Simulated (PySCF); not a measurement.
# Bond curve of ThCl

Set-up: basis Th ANO-RCC-VDZP, Cl ANO-RCC-VDZP; spin-free X2C with a Gaussian nucleus; PySCF 2.14. Energies in eV from Th (6d2 7s2) + Cl in their ground configurations at the same level. State: doublet, about 0.2 electrons in the 5f shell (Mulliken).

All columns are B3LYP. A positive dipole means Th(−)Cl(+).

| R (Å) | E (eV) | μ (D) | Mulliken charge on Th (basis-dependent) | HOMO (eV) | LUMO (eV) | Mayer bond order | ⟨S²⟩ |
| --- | --- | --- | --- | --- | --- | --- | --- |
| 2.167 | -3.558 | -0.94 | 0.00 | -3.67 | -1.72 | 1.85 | 0.76 |
| 2.268 | -4.350 | -1.31 | 0.07 | -3.84 | -1.88 | 1.67 | 0.76 |
| 2.369 | -4.790 | -1.72 | 0.14 | -4.02 | -2.04 | 1.53 | 0.77 |
| 2.444 | -4.954 | -2.05 | 0.18 | -4.15 | -2.16 | 1.44 | 0.77 |
| 2.520 | -5.012 | -2.39 | 0.22 | -4.28 | -2.29 | 1.35 | 0.78 |
| 2.596 | -4.993 | -2.75 | 0.26 | -4.41 | -2.41 | 1.28 | 0.78 |
| 2.696 | -4.879 | -3.24 | 0.31 | -4.58 | -2.58 | 1.19 | 0.80 |
| 2.822 | -4.647 | -3.86 | 0.37 | -4.74 | -2.79 | 1.10 | 0.82 |
| 2.974 | -4.296 | -4.64 | 0.42 | -4.92 | -3.02 | 1.00 | 0.85 |
| 3.175 | -3.789 | -5.69 | 0.48 | -5.14 | -3.30 | 0.90 | 0.91 |

A fit through these points gives, at Re = 2.536 Å, μ = -2.47 D and dμ/dR = -4.65 D/Å; the reduced mass is 30.39 u.

Question: How strong is the fundamental in the double-harmonic approximation, I = 42.26·(dμ/dR)²/μred km/mol?

Answer: I = 42.26·(-4.65)²/30.39 = 30.1 km/mol at B3LYP.

⟨S²⟩ of the unrestricted solution departs from its pure value on part of the curve, where spin states mix. These are scalar-relativistic numbers at best; spin–orbit coupling would shift them, the dissociation energy most. With d or f electrons several states lie close, and the lowest PBE0 determinant need not be the measured ground state.
